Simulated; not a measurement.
O II, configuration [He] 2s2 2p3 (the NIST ground configuration). Calculated with a radial shooting solver on a logarithmic mesh with Libxc functionals: non-relativistic Kohn-Sham, PBE, spin-polarised, spherical densities, point nucleus; open shells are filled with parallel spins first.

Local quantities along the radius. ELF = 1/(1 + alpha^2) is the electron localisation function; alpha = (tau - tau_W)/tau_unif compares the Pauli kinetic energy density with that of the uniform gas (summed over spins); 4 pi r^2 rho is in e/bohr; -r V(r) is the screened charge that the Kohn-Sham potential of spin up presents (atomic units).

r (bohr),ELF,alpha,4 pi r^2 rho,-r V(r)
0.013,1.000,0.003249,0.5419,7.835
0.01442,1.000,0.003352,0.6521,7.813
0.016,1.000,0.003470,0.7828,7.789
0.01775,1.000,0.003606,0.9371,7.762
0.0197,1.000,0.003764,1.118,7.732
0.02186,1.000,0.003947,1.330,7.698
0.02426,1.000,0.004162,1.576,7.661
0.02691,1.000,0.004414,1.860,7.620
0.02986,1.000,0.004713,2.184,7.575
0.03314,1.000,0.005070,2.552,7.525
0.03677,1.000,0.005499,2.966,7.469
0.0408,1.000,0.006019,3.424,7.408
0.04527,1.000,0.006657,3.926,7.341
0.05023,1.000,0.007448,4.467,7.267
0.05574,1.000,0.008439,5.039,7.187
0.06185,1.000,0.009700,5.632,7.099
0.06862,1.000,0.01133,6.228,7.003
0.07614,1.000,0.01346,6.810,6.900
0.08449,1.000,0.01631,7.351,6.789
0.09375,1.000,0.02020,7.826,6.670
0.104,0.999,0.02561,8.203,6.543
0.1154,0.999,0.03333,8.455,6.408
0.1281,0.998,0.04463,8.554,6.265
0.1421,0.996,0.06161,8.482,6.114
0.1577,0.992,0.08786,8.227,5.956
0.1764,0.982,0.1337,7.756,5.778
0.1957,0.960,0.2042,7.158,5.605
0.2172,0.907,0.3211,6.445,5.425
0.241,0.790,0.5150,5.671,5.240
0.2674,0.594,0.8269,4.902,5.049
0.2967,0.376,1.288,4.204,4.850
0.3292,0.225,1.858,3.640,4.638
0.3653,0.154,2.347,3.257,4.414
0.4053,0.139,2.484,3.079,4.198
0.4497,0.174,2.179,3.102,4.017
0.499,0.272,1.635,3.294,3.854
0.5537,0.440,1.128,3.598,3.675
0.6144,0.622,0.7792,3.940,3.480
0.6817,0.754,0.5711,4.243,3.281
0.7564,0.829,0.4541,4.437,3.081
0.8394,0.868,0.3904,4.471,2.883
0.9314,0.886,0.3583,4.322,2.691
1.033,0.892,0.3472,3.995,2.509
1.147,0.889,0.3527,3.522,2.338
1.272,0.877,0.3745,2.955,2.180
1.412,0.853,0.4148,2.353,2.034
1.567,0.813,0.4795,1.774,1.898
1.738,0.749,0.5789,1.262,1.772
1.929,0.652,0.7304,0.8447,1.663
2.14,0.518,0.9641,0.5300,1.577
2.375,0.360,1.333,0.3105,1.519
2.635,0.211,1.933,0.1689,1.480
2.924,0.103,2.952,0.08461,1.443
3.244,0.042,4.766,0.03871,1.393
3.6,0.015,8.182,0.01601,1.327
3.994,0.004,15.04,0.005923,1.255
4.432,0.001,29.78,0.001940,1.188

On this mesh the ELF has minima near r = 0.41 bohr, which separate the shells, and maxima near 1.0 (0.89).

Self-consistent cycle (total energy in hartree, residual of the potential): 1: -74.372174, 1e+00; 2: -74.452789, 7e-01; 3: -74.497630, 7e-02; 4: -74.498126, 3e-02; 5: -74.498252, 8e-03; 6: -74.498267, 7e-05; 7: -74.498267, 3e-05; 8: -74.498267, 3e-06; 9: -74.498267, 2e-07; 10: -74.498267, 8e-08; 11: -74.498267, 4e-08; 12: -74.498267, 3e-09; 13: -74.498267, 2e-10.

The run behind this needed 0.12 s on one thread (processor not recorded).
